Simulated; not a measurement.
A set of 12 reactions (redistribution), with CCSD(T)/CBS values in kJ/mol:

```csv
reaction,ΔE
`CBP` + `[CH3][Al]([OH])[SH]` → `PBS` + `[CH3][Al]([CH3])[OH]`,35.6
`CO[Si](C)(O)Cl` + `C[CH2][InH2]` → `CO[SiH](O)Cl` + `C[CH](C)[InH2]`,59.7
`[SeH][SiH]1BO1` + `F[SiH2][CH2][AlH2]` → `[AlH2][CH2][SiH2][SeH]` + `F[SiH]1BO1`,-28.2
`C[Si](N)(F)BO` + `BC=S` → `B[Si](C)(N)F` + `OBC=S`,9.7
`OC[SiH2][SiH3]` + `Cl[BH][SbH2]` → `OC[SiH2][SbH2]` + `[SiH3]BCl`,-13.7
`C#C[SiH2][CH](F)[AlH2]` + `OC[SiH2][SiH3]` → `C#C[SiH2]CO` + `F[CH]([AlH2])[SiH2][SiH3]`,14.0
`C[N](C)[Hf]([F])([F])[F]` + `N[SiH](F)[SeH]` → `[F][Hf]([F])([F])[SeH]` + `CN(C)[SiH](N)F`,-38.4
`BOC` + `CSBCl` → `CBOC` + `SBCl`,-57.6
`C#[C][GeH2][OH]` + `[SiH3][SiH2][SiH3]` → `C#[C][GeH2][SiH3]` + `O[SiH2][SiH3]`,-64.9
`[NH2][Ti]([NH2])([NH2])[NH2]` + `FB(S)Cl` → `[NH2][Ti]([NH2])([NH2])[Cl]` + `NB(F)S`,-137.8
`OC#C[SiH3]` + `[GeH3][C]#[C][GeH3]` → `[SiH3]C#[C][GeH3]` + `OC#[C][GeH3]`,3.1
`[AlH2][NH][SiH2]Cl` + `O=C([SiH3])O[SiH3]` → `O=[C]([AlH2])O[SiH3]` + `[SiH3]N[SiH2]Cl`,47.0
```

Isolated molecules relaxed with PBE0-D4/def2-TZVP; ΔE leaves out vibrations. CCSD(T)/CBS is the MP2 limit (def2-TZVPP, def2-QZVPP) plus CCSD(T) − MP2 in def2-TZVPP, frozen cores. This one scheme is used for every species. Functionals use def2-TZVPP. B3LYP here is the variant with VWN-RPA as its local correlation; programs differ in this. Elements past krypton have def2 core potentials. For Ge, Hf, In, Sb, Se, Ti outer-core shells are correlated without core-valence functions, which leaves a few kJ/mol of doubt a bond. Scalar relativity is left out up to krypton. Each species was taken in one conformer, which may not be the lowest. Close contacts that the SMILES don't draw, and that count in the energies: Se···Al 2.70 Å in `[AlH2][CH2][SiH2][SeH]`; S···B 2.17 Å in `BC=S`.

Problem. Give the mean, mean absolute and largest difference (level minus CCSD(T)/CBS, kJ/mol) for: PBE-D4, PBE0-D4, B3LYP-D4, ωB97X-V, ωB97M-V, PBE, r2SCAN, B3LYP, MP2/def2-TZVPP, SCS-MP2/def2-TZVPP, CCSD/def2-TZVPP, CCSD(T)/def2-TZVPP, MP2/def2-QZVPP, HF/CBS(def2). (Estimate.)

Solution. The calculation gave: 
| level | mean | mean absolute | largest |
| --- | --- | --- | --- |
| PBE-D4 | 3.5 | 5.5 | 22.9 |
| PBE0-D4 | 1.8 | 3.8 | 13.5 |
| B3LYP-D4 | 0.1 | 2.1 | 5.0 |
| ωB97X-V | 0.8 | 1.3 | 4.4 |
| ωB97M-V | 0.2 | 2.4 | 7.2 |
| PBE | 3.6 | 4.8 | 21.8 |
| r2SCAN | 2.4 | 4.4 | 16.1 |
| B3LYP | 0.3 | 3.1 | 13.5 |
| MP2/def2-TZVPP | 0.5 | 1.5 | 4.2 |
| SCS-MP2/def2-TZVPP | 0.0 | 2.1 | -5.6 |
| CCSD/def2-TZVPP | -0.1 | 2.4 | -8.3 |
| CCSD(T)/def2-TZVPP | 0.6 | 1.3 | 4.4 |
| MP2/def2-QZVPP | 0.1 | 1.3 | 4.6 |
| HF/CBS(def2) | -3.4 | 10.3 | -34.0 |

The largest T1 diagnostic in the set is 0.025, for `[NH2][Ti]([NH2])([NH2])[Cl]` (customary mark 0.02).

CCSD(T)/CBS is a level of theory with its own doubt, and the functionals carry their triple-zeta basis error, so these figures describe this set and don't rank the functionals.

Wall-clock times of runs on species here (5 to 15 atoms): PBE-D4/def2-TZVPP single point (47 runs), 0.8 to 15 s each on 2 to 4 threads, plus one NVIDIA H100 GPU for 5 of the runs; B3LYP-D4/def2-TZVPP single point (47 runs), 1.1 to 25 s each on 2 to 4 threads, plus one NVIDIA H100 GPU for 5 of the runs; B97M-V/def2-TZVPP single point (34 runs), 2.1 to 35 s each on 2 to 4 threads, plus one NVIDIA H100 GPU for 2 of the runs; MP2/def2-QZVPP single point (43 runs), 3.5 to 52 s each on 2 to 4 threads, plus one NVIDIA H100 GPU for 8 of the runs; CCSD(T)/def2-TZVPP single point (47 runs), 2.2 s to 5 min each on 2 to 4 threads, plus one NVIDIA H100 GPU for 11 of the runs; CCSD(T)/def2-QZVPP single point (4 runs), 5.5 s to 5.5 min each on 2 threads, plus one NVIDIA H100 GPU for 2 of the runs. They ran on various AMD EPYC, Arm Neoverse and Intel Xeon processors (where recorded). Some hosts and some GPUs were shared, so the times are rough. The program was a development build.
